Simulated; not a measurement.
Cartesian coordinates in Å:
```
C -2.122 0.241 2.758
C -1.365 -0.833 2.551
C -1.262 -1.980 3.500
C -0.531 -0.960 1.327
O 0.208 -1.887 1.128
O -0.703 0.060 0.460
C 0.125 0.063 -0.677
C -0.539 0.897 -1.763
C 0.538 1.554 -2.631
C 1.761 0.652 -2.710
C 2.327 0.436 -1.302
O 1.343 0.633 -0.299
H -2.157 1.053 2.043
H -2.722 0.332 3.656
H -1.556 -2.913 3.014
H -1.896 -1.818 4.372
H -0.229 -2.116 3.829
H 0.288 -0.975 -0.992
H -1.190 0.254 -2.361
H -1.170 1.653 -1.290
H 0.829 2.512 -2.190
H 0.147 1.769 -3.627
H 1.477 -0.306 -3.158
H 2.531 1.082 -3.354
H 2.759 -0.569 -1.202
H 3.108 1.165 -1.081
```

Charge 0, multiplicity 1.

Problem. List the ωB97M-V/def2-TZVPP orbital energies in eV (the Gaussian-basis code of the program). (Best estimate.)

Solution. Computed: Occupied: -527.25, -526.19, -525.70, -285.01, -284.26, -282.72, -282.07, -281.67, -281.51, -281.50, -281.44, -281.28, -34.03, -32.14, -31.15, -25.71, -25.34, -24.24, -22.26, -21.65, -20.90, -20.00, -18.65, -18.09, -16.84, -16.76, -16.34, -16.27, -15.58, -15.25, -14.57, -14.50, -14.10, -13.79, -13.62, -13.04, -12.86, -12.83, -12.43, -12.34, -11.95, -11.55, -11.06, -10.38, -10.02, -9.75. Lowest empty: 0.98, 2.56, 3.09, 3.16, 3.35, 3.81, 3.95, 4.18.

Wall-clock time of a run on this molecule (26 atoms): wB97M-V/def2-TZVPP single point, 9 s. It ran on one NVIDIA H100 GPU, with 6 threads (processor not recorded). The GPU was shared, so the time is rough. The program was a development build.
